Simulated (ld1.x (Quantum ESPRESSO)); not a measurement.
Wu–Cohen PAW dataset for Ag, scalar-relativistic all-electron reference.

| Item | Value |
| --- | --- |
| Element | Ag |
| Generator | ld1.x (Quantum ESPRESSO) 7.5 |
| Type | PAW |
| Functional | Wu–Cohen |
| Relativity | scalar-relativistic |
| Frozen core | [Ar] 3d10 |
| Valence charge | 19 |
| Reference configuration | 4s2 4p6 4d10 5s0.75 5p0.25 |
| Partial waves | 4s (bound): rcut 1.60, rcutus 1.70 bohr; 5s (bound): rcut 1.60, rcutus 1.70 bohr; 4p (bound): rcut 0.40, rcutus 0.45 bohr; 5p (bound): rcut 0.40, rcutus 0.45 bohr; 4d (bound): rcut 1.20, rcutus 1.65 bohr; 4d channel at 3.05 Ry: rcut 1.20, rcutus 1.65 bohr |
| Local potential | all-electron potential smoothed inside 1.25 bohr (lloc = -1) |
| Core correction | a·sin(br)/r model core inside 0.25 bohr |
| Augmentation charge | BESSEL, radius 0.35 bohr |

All-electron outer shells of the reference configuration (Wu–Cohen, scalar-relativistic, ld1.x):

| shell | level (eV) | outermost node (bohr) | outermost maximum (bohr) |
| --- | --- | --- | --- |
| 3p | -558.02 | 0.15 | 0.32 |
| 3d | -359.12 | – | 0.27 |
| 4s | -95.59 | 0.44 | 0.82 |
| 4p | -59.13 | 0.44 | 0.87 |
| 4d | -8.02 | 0.43 | 1.04 |
| 5s | -4.80 | 1.11 | 2.46 |
| 5p | -0.93 | 1.25 | 3.67 |

(1) Is a potential produced?

Results:

(1) No. ld1.x (Quantum ESPRESSO) 7.5 stopped with "new_paw_hamiltonian: negative rho": the pseudo-density turned negative during the self-consistent test, most likely because a state had been found with a wrong node count and its wave set to zero before. Before that it printed "Warning: n=2, l=1 expected 0 nodes, found 1".

The calculation behind this lasted 0.73 s of wall time on one thread (processor not recorded).
